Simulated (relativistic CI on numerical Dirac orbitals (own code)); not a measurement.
## What each ingredient does to the levels of Cn¹⁰⁸⁺

Base calculation: Dirac-Coulomb-Breit CI, KLI orbitals optimised for each configuration, QED by a radiative potential, unscaled Slater integrals.

Configuration list (outside the closed core 1s2): 2s2, 2s 2p, 2p2, 2p 3s, 2p 3p, 2s 3s, 2s 3p, 2s 3d, 2s 4s, 2s 4p, 2s 4d, 2s 4f, 3s2, 3s 3p, 3p2. Levels of other configurations are missing.

Variants: (1) non-relativistic limit. Shifts of the energy above 2s2 1S_0, in eV, for the lowest level and the first level of each name with at least 55 % of one term (blank where a level changes its place among those of its configuration and J or its character, or is not in the variant):

| Level | Base | Δ(1) |
| --- | --- | --- |
| 2s2 1S_0 | 0.0 | 0.0 |
| 2s 2p 3P°_0 | 288.2 | -98.0 |
| 2s 2p 3P°_1 | 326.2 | -136.0 |
| 2p2 3P_0 | 847.9 | -356.7 |
| 2s 2p 3P°_2 | 11835.0 | -11644.8 |
| 2s 2p 1P°_1 | 12005.0 | -11637.8 |
| 2p2 3P_1 | 12284.1 | -11793.0 |
| 2p2 1D_2 | 12292.2 |  |
| 2p2 3P_2 | 23894.3 |  |
| 2p2 1S_0 | 24019.6 | -23334.9 |
| 2s 3s 3S_1 | 31675.0 | -8789.3 |
| 2s 3s 1S_0 | 31758.4 | -8834.1 |
| 2s 3p 3P°_1 | 31800.7 |  |
| 2s 3p 3P°_0 | 31812.9 | -8830.5 |
| 2p 3s 3P°_0 | 32022.9 | -8899.5 |
| 2p 3s 3P°_1 | 32025.8 | -8902.4 |
| 2p 3p 3D_1 | 32068.4 |  |
| 2p 3p 3P_0 | 32211.3 | -8993.0 |
| 2s 3p 3P°_2 | 35240.2 | -12257.8 |
| 2s 3p 1P°_1 | 35255.8 |  |
| 2s 3d 3D_2 | 35289.1 | -12256.3 |
| 2s 3d 3D_1 | 35289.3 | -12256.5 |

At this charge energies of transitions that change n are usually good to better than 1 %, and those within a shell (Δn = 0) to a few per cent.

Ionisation energy from the two ground configurations alone: base 54292.1 eV.

LS names give the leading component of a level, which can be under half, so a name can repeat, a term be missing and a line seem to break the LS rules.

Cost: of two timed runs behind this, the shorter took 0.11 s of wall time and the longer 0.44 s, on one thread (processor not recorded).
